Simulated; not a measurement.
Results at the PBE0-D4/def2-TZVP geometry: LUMO energy (PBE/def2-TZVPP) -1.58 eV; HOMO energy (B3LYP/def2-TZVPP) -6.78 eV; HOMO energy (PBE0/def2-TZVPP) -7.00 eV.

Question: Which molecule gave them?
A. `CC[O][InH2]`
B. `[F][InH][SeH]`
C. `C[CH](C)[InH2]`
D. `[CH3][In]([CH3])[CH3]`

Answer: D. The others give `[F][InH][SeH]`: -2.30, -7.30, -7.52; `C[CH](C)[InH2]`: -2.31, -6.59, -6.76; `CC[O][InH2]`: -2.15, -7.03, -7.23.

B3LYP here is the variant with VWN-RPA as its local correlation; programs differ in this.

Wall-clock times of runs on species here: PBE0-D4/def2-TZVP vibrational analysis (4 runs), 1.9 to 10 min each. They ran on 2 to 4 threads of AMD EPYC 7R13 (where recorded). Some shared hosts; development build.
